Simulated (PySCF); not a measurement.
**Energy of At (astatine, neutral) between two integer charges**

The 6p beta orbital of [Xe] 4f14 5d10 6s2 6p5 is emptied in steps (occupation f), with all orbitals relaxed, ending at [Xe] 4f14 5d10 6s2 6p4. Computed with PySCF 2.14 in def2-TZVPPD with the def2 core potential (60 electrons), with a scalar-relativistic core potential. The exact energy is a straight line in f; departures are measured from the line between the end points of the same method.

| f | UHF (eV) | LDA (eV) | PBE (eV) | PBE0 (eV) | r2SCAN (eV) | LC-wPBE (eV) | BHandHLYP (eV) | wB97X (eV) | CAM-B3LYP (eV) | HSE06 (eV) |
| --- | --- | --- | --- | --- | --- | --- | --- | --- | --- | --- |
| 1 | 0.000 | 0.000 | 0.000 | 0.000 | 0.000 | 0.000 | 0.000 | 0.000 | 0.000 | 0.000 |
| 0.75 | 0.142 | -0.706 | -0.680 | -0.479 | -0.619 | 0.004 | -0.300 | -0.098 | -0.263 | -0.559 |
| 0.5 | 0.182 | -0.947 | -0.910 | -0.639 | -0.815 | 0.007 | -0.405 | -0.149 | -0.356 | -0.748 |
| 0.25 | 0.132 | -0.713 | -0.685 | -0.480 | -0.603 | 0.006 | -0.308 | -0.129 | -0.271 | -0.561 |
| 0 | 0.000 | 0.000 | 0.000 | 0.000 | 0.000 | 0.000 | 0.000 | 0.000 | 0.000 | 0.000 |

For LC-wPBE, how does the orbital energy at f = 1 compare with the removal energy?

−ε = 9.984 eV against a total-energy difference of 9.961 eV. By Janak's theorem ε = ∂E/∂f, so the gap between them reflects the curvature. Along the path −ε is 9.973 (f = 0.75), 9.966 (f = 0.5), 9.949 (f = 0.25) eV.

```tsv
method	E(f=0) − E(f=1) (eV)	−ε at f=1 (eV)	−ε at f=0.5 (eV)
UHF	8.975	9.762	8.949
LDA	10.258	6.520	10.237
PBE	9.949	6.341	9.936
PBE0	9.961	7.415	9.958
r2SCAN	9.920	6.588	9.968
LC-wPBE	9.961	9.984	9.966
BHandHLYP	9.935	8.357	9.913
wB97X	10.078	9.613	9.996
CAM-B3LYP	10.082	8.696	10.062
HSE06	9.990	7.018	9.984
```

Reference removal energy between the ground levels: 9.318 eV (measured; NIST Atomic Spectra Database, ionization energies). The calculation has no spin-orbit coupling. UHF lacks correlation.
